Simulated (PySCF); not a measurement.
# MgAt at TPSSh

Computed with TPSSh; Mg aug-cc-pVDZ, At aug-cc-pVDZ-PP with ECP60; scalar-relativistic core potentials (PySCF 2.14).

* state: ²Σ⁺ (doublet), unpaired electrons σ ↑
* bond length: 2.705 Å
* harmonic wavenumber: 276 cm⁻¹
* force constant: 0.963 mdyn/Å
* rotational constant Be: 0.1070 cm⁻¹
* anharmonicity ωexe: 0.973 cm⁻¹
* vibration–rotation constant αe: 0.000535 cm⁻¹
* well depth De to Mg + At: 2.13 eV
* dissociation energy D0: 2.11 eV
* bond order (Mayer): 0.96
* dipole moment (positive dipole means Mg(−)At(+)): -2.96 D

Spin–orbit coupling is left out, which matters for elements this heavy, above all for dissociation energies. The state is the lowest determinant that a PBE0 search found; another state may lie lower at other levels.
